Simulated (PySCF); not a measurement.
RuCp(CO)2(CH2Ph), C₁₄H₁₂O₂Ru (singlet state).
Bonds: Ru1–C2, Ru1–C3, Ru1–C4, Ru1–C5, Ru1–C6, Ru1–C12, Ru1–C14, Ru1–C16, C2–C3, C2–C6, C3–C4, C4–C5, C5–C6, C12–O13, C14–O15, C16–C17, C17–C18, C17–C22, C18–C19, C19–C20, C20–C21, C21–C22. Hydrogens: H7 on C2; H8 on C3; H9 on C4; H10 on C5; H11 on C6; H23, H24 on C16; H25 on C18; H26 on C19; H27 on C20; H28 on C21; H29 on C22.

The closed-shell ground state was solved at several levels (PySCF, density fitting, gas phase). Geometry: PBE0-D3(BJ)/def2-SVP; no solvent, vibrations or thermal averaging. Atoms past krypton carry effective core potentials; spin–orbit coupling is left out.

| level | basis functions | total energy (Eh) | HOMO (eV) | LUMO (eV) | gap (eV) | dipole (D) |
| --- | --- | --- | --- | --- | --- | --- |
| PBE0/def2-SVPD | 456 | -784.8562 | -6.13 | -0.79 | 5.34 | 4.07 |
| B3LYP/pcSseg-1 (def2-TZVP on Ru) | 372 | -786.1175 | -5.91 | -0.97 | 4.94 | 3.99 |

Task: Estimate the row for PBE0/pcSseg-1 (def2-TZVP on Ru), a basis of 372 functions; the other rows only guide the guess.

Result: Total energy -785.2697 Eh, HOMO -6.12 eV, LUMO -0.75 eV, gap 5.37 eV, dipole 4.01 D.

Task: Over all these levels, which gives the widest orbital gap and which the narrowest?

Result: PBE0/pcSseg-1 (def2-TZVP on Ru) (global hybrid, 25 % exact exchange) has the widest, 5.37 eV, and B3LYP/pcSseg-1 (def2-TZVP on Ru) (global hybrid, 20 % exact exchange) the narrowest, 4.94 eV. The two share the basis. From the narrowest to the widest the HOMO moves by -0.21 eV and the LUMO by +0.22 eV.

Task: How far do the dipole and the HOMO energy spread over the levels?

Result: The dipole runs from 3.99 to 4.07 D (mean 4.02 D) and the HOMO from -6.13 to -5.91 eV.

Wall-clock times with 29 atoms in the input: B3LYP/pcSseg-1 Ru:def2-TZVP NMR shielding, 91 s; PBE0/pcSseg-1 Ru:def2-TZVP NMR shielding, 2 min; TDDFT PBE0/def2-SVPD, 3.3 min. They ran on 2 threads of Intel Xeon 6975P-C. This isn't a like-for-like benchmark. The hosts were shared with other jobs, which can slow a run.
